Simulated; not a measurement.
Pa LVII, 35 electrons, occupied as [Ar] 3d10 4s2 4p5.

Method: Dirac Kohn-Sham, PBE, spin-unpolarised, spherical densities, point nucleus; open shells fill j = l - 1/2 first; computed with a radial shooting solver on a logarithmic mesh with Libxc functionals.

Energy parts (eV):
total: -675841.11
kinetic: 838713.83
electron-nucleus: -1626185.42
Hartree: 120940.36
exchange-correlation: -9309.87

Orbitals (lengths in bohr, moments of r in powers of bohr; r(90%) holds 90 % of the orbital's charge):
orbital  occ.  eigenvalue (eV)       <r^4>      <r^2>  r(90%)
1s1/2       2        -115964.4   2.070e-07  0.0002695  0.0256
2s1/2       2        -24127.39  0.00002809   0.003969  0.0907
2p1/2       2        -23374.02  0.00001614   0.002743  0.0787
2p3/2       4        -19738.33  0.00002987   0.003902  0.0920
3s1/2       2        -8288.733   0.0009394    0.02498   0.217
3p1/2       2        -7958.311   0.0007931    0.02241   0.209
3p3/2       4        -7092.660    0.001214    0.02803   0.232
3d3/2       4        -6587.344   0.0007522    0.02090   0.207
3d5/2       6        -6408.354   0.0008491    0.02237   0.213
4s1/2       2        -3969.240     0.01332    0.09790   0.418
4p1/2       2        -3823.109     0.01285    0.09528   0.415
4p3/2       3        -3530.273     0.01754     0.1118   0.448

The highest occupied level is 4p3/2 at -3530.3 eV. The density falls to 0.001 e/bohr^3 at r = 0.80 bohr. Summed over all electrons, <r^2> = 1.176 bohr^2, which gives a Langevin (diamagnetic) susceptibility term of -0.932 x 10^-6 cm^3/mol. For comparison, the ionisation energy in NIST's Atomic Spectra Database is 3558 eV (theoretical). In exact Kohn-Sham theory the highest level is minus the ionisation energy, but local and semilocal functionals leave it too shallow, through self-interaction and a potential that decays too fast; potentials with the right tail come closer.

Beside tabulated values, note that spin-unpolarised runs miss the spin-polarisation part of the exchange energy of open shells.

The calculation behind this took 0.08 s of wall time on one thread (processor not recorded).
